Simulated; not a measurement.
A set of 12 reactions (ligand exchange), with CCSD(T)/CBS values in kJ/mol:

```json
{"reaction": "`[SiH3]NB[SeH]` + `[OH][Al]([Cl])[Cl]` → `[SiH3][O][Al]([Cl])[Cl]` + `NB[SeH]`", "ΔE": "-63.9"}
{"reaction": "`O[B]([GeH3])CCl` + `CCN[SiH2]Cl` → `CC[N]([GeH3])[SiH2]Cl` + `OBCCl`", "ΔE": "-32.4"}
{"reaction": "`BN(C)[SiH2][SiH3]` + `O[SiH2]F` → `F[SiH2]O[SiH2][SiH3]` + `BNC`", "ΔE": "-60.6"}
{"reaction": "`C[SiH2][O][GeH2][CH3]` + HBr → `[CH3][GeH2][Br]` + `C[SiH2]O`", "ΔE": "-42.3"}
{"reaction": "`OB(F)O[SiH3]` + `O[SiH2][SeH]` → `O[SiH2][Se][SiH3]` + `OB(O)F`", "ΔE": "20.4"}
{"reaction": "`B[SiH](F)[S][InH2]` + HCl → `B[SiH](F)Cl` + `[SH][InH2]`", "ΔE": "11.1"}
{"reaction": "`BC=O` + NH₃ → `BN` + `C=O`", "ΔE": "-150.7"}
{"reaction": "`[OH][GeH2][SiH](O)F` + `N[SiH](O)O` → `[OH][GeH2][NH][SiH](O)O` + `O[SiH2]F`", "ΔE": "-44.8"}
{"reaction": "`[SiH3][SiH2]Br` + `OBN[SiH3]` → `OBN([SiH3])[SiH3]` + `[SiH3]Br`", "ΔE": "-46.2"}
{"reaction": "`OB([SiH3])O[SiH3]` + `B[Si](O)(F)Cl` → `B[Si](F)(Cl)O[SiH3]` + `OB(O)[SiH3]`", "ΔE": "-3.5"}
{"reaction": "`N[SiH2][SnH3]` + CH₃SH → `C[S][SnH3]` + `N[SiH3]`", "ΔE": "-34.6"}
{"reaction": "`B[Si](C)(F)S` + `N=CO` → `BN=CO` + `C[SiH](F)S`", "ΔE": "-121.4"}
```

Calculated with an electronic-structure code (gas phase, PBE0-D4/def2-TZVP geometries, no zero-point term in ΔE). CCSD(T)/CBS adds triple-zeta CCSD(T) − MP2 to the extrapolated MP2 energy (def2 sets, frozen cores). This one scheme is used for every species. Functionals use def2-TZVPP. B3LYP here is the variant with VWN-RPA as its local correlation; programs differ in this. Elements past krypton have def2 core potentials. For Br, Ge, In, Se, Sn outer-core shells are correlated without core-valence functions, which leaves a few kJ/mol of doubt a bond. Scalar relativity is left out up to krypton. Each species was taken in one conformer, which may not be the lowest. Close contacts that the SMILES don't draw, and that count in the energies: S···B 2.09 Å in `B[SiH](F)[S][InH2]`; S···B 2.10 Å in `B[Si](C)(F)S`.

Q: Give the mean, mean absolute and largest difference (level minus CCSD(T)/CBS, kJ/mol) for: r2SCAN-D4, PBE0-D4, ωB97M-V, B2PLYP, r2SCAN, PBE0, B3LYP, HF/def2-TZVPP, MP2/def2-TZVPP, SCS-MP2/def2-TZVPP, CCSD/def2-TZVPP, HF/def2-QZVPP, SCS-MP2/def2-QZVPP, MP2/CBS(def2). (Best estimate.)

A: the program gave:
```json
{"level": "r2SCAN-D4", "mean": "2.7", "mean absolute": "4.4", "largest": "8.5"}
{"level": "PBE0-D4", "mean": "4.2", "mean absolute": "7.2", "largest": "15.2"}
{"level": "ωB97M-V", "mean": "-0.9", "mean absolute": "2.3", "largest": "-9.3"}
{"level": "B2PLYP", "mean": "-3.2", "mean absolute": "5.5", "largest": "-23.1"}
{"level": "r2SCAN", "mean": "2.6", "mean absolute": "4.6", "largest": "9.5"}
{"level": "PBE0", "mean": "3.7", "mean absolute": "7.5", "largest": "18.0"}
{"level": "B3LYP", "mean": "-3.2", "mean absolute": "10.8", "largest": "-37.3"}
{"level": "HF/def2-TZVPP", "mean": "-18.1", "mean absolute": "21.9", "largest": "-99.8"}
{"level": "MP2/def2-TZVPP", "mean": "-1.8", "mean absolute": "4.2", "largest": "-11.2"}
{"level": "SCS-MP2/def2-TZVPP", "mean": "-4.6", "mean absolute": "6.4", "largest": "-13.1"}
{"level": "CCSD/def2-TZVPP", "mean": "-2.6", "mean absolute": "5.0", "largest": "-19.6"}
{"level": "HF/def2-QZVPP", "mean": "-18.5", "mean absolute": "22.7", "largest": "-100.3"}
{"level": "SCS-MP2/def2-QZVPP", "mean": "-4.6", "mean absolute": "5.9", "largest": "-11.4"}
{"level": "MP2/CBS(def2)", "mean": "-1.6", "mean absolute": "4.3", "largest": "12.7"}
```

The largest T1 diagnostic in the set is 0.021, for `BC=O` (customary mark 0.02).

CCSD(T)/CBS is a level of theory with its own doubt, and the functionals carry their triple-zeta basis error, so these figures describe this set and don't rank the functionals.

Wall-clock times of runs on species here (2 to 16 atoms): PBE0-D4/def2-TZVPP single point (47 runs), 0.2 to 12 s each on 2 to 4 threads, plus one NVIDIA H100 GPU for 3 of the runs; B97M-V/def2-TZVPP single point (37 runs), 0.7 to 19 s each on 2 to 4 threads, plus one NVIDIA H100 GPU for one of the runs; wB97M-V/def2-TZVPP single point (47 runs), 0.8 to 25 s each on 2 to 4 threads, plus one NVIDIA H100 GPU for 3 of the runs; MP2/def2-QZVPP single point (35 runs), 3.7 to 42 s each on 2 to 4 threads, plus one NVIDIA H100 GPU for 3 of the runs; PBE0-D4/def2-TZVP relaxation (46 runs), 0.65 s to 3.1 min each on 2 to 4 threads, plus one NVIDIA H100 GPU for 4 of the runs; PBE0-D4/def2-TZVP vibrational analysis (37 runs), 1.5 s to 4.5 min each on 2 to 4 threads, plus one NVIDIA H100 GPU for 2 of the runs. They ran on various AMD EPYC, Arm Neoverse and Intel Xeon processors (where recorded). Some hosts and some GPUs were shared with other jobs. The program was a development build.
